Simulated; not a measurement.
Gas-phase electronic energies from the program, PBE0-D4/def2-TZVP geometries. CCSD(T)/CBS is the MP2 limit (def2-TZVPP, def2-QZVPP) plus CCSD(T) − MP2 in def2-TZVPP, frozen cores. This one scheme is used for every species. Functionals use def2-TZVPP. B3LYP here is the variant with VWN-RPA as its local correlation; programs differ in this. One conformer a species, not always the lowest.

Consider the formal hydrolysis of a C–S bond: `C=[C]([AlH2])SC` + H₂O → `C=[C](O)[AlH2]` + CH₃SH.

| level | ΔE (kcal/mol) | difference from CCSD(T)/CBS |
| --- | --- | --- |
| PBE-D4 | 9.2 | -1.9 |
| revPBE-D4 | 10.2 | -0.9 |
| B97M-V | 8.5 | -2.6 |
| r2SCAN0-D4 | 9.3 | -1.8 |
| B2PLYP | 8.1 | -3.0 |
| PBE | 7.4 | -3.7 |
| revPBE | 6.6 | -4.5 |
| BLYP | 4.9 | -6.2 |
| r2SCAN | 8.5 | -2.6 |
| B3LYP | 5.7 | -5.4 |
| r2SCAN0 | 8.7 | -2.4 |
| CAM-B3LYP | 5.3 | -5.8 |
| HF/def2-SVP | 1.4 | -9.7 |
| HF/def2-TZVPP | 4.3 | -6.8 |
| MP2/def2-QZVPP | 13.4 | 2.3 |
| SCS-MP2/def2-QZVPP | 11.2 | 0.1 |
| CCSD(T)/CBS | 11.1 | 0 |

Largest T1 diagnostic among the species: 0.013.

From BLYP to BHLYP (50 % exact exchange), in def2-TZVPP and without D4, ΔE moves by +1.0 kcal/mol. The D4 term adds +2.9 kcal/mol with B3LYP and +1.6 kcal/mol with PBE0; it sums over pairs of atoms, weighted by their polarisabilities, and B3LYP, whose exchange is more repulsive, gets the larger term.

CCSD(T)/CBS has its own doubt, a few kJ/mol and more with outer-core shells, so smaller differences from it don't rank the levels.

Wall times of runs on species here (3 to 12 atoms): revPBE-D4/def2-TZVPP single point (4 runs), 0.2 to 2.6 s each; PBE-D4/def2-TZVPP single point (4 runs), 0.25 to 3.1 s each; PBE0-D4/def2-TZVP relaxation (4 runs), 0.8 to 60 s each; PBE0-D4/def2-TZVP vibrational analysis (4 runs), 0.8 s to 3.4 min each. They ran on 2 to 4 threads of various Arm Neoverse and Intel Xeon processors (where recorded). Some hosts were shared, so the times are rough. The program was a development build.
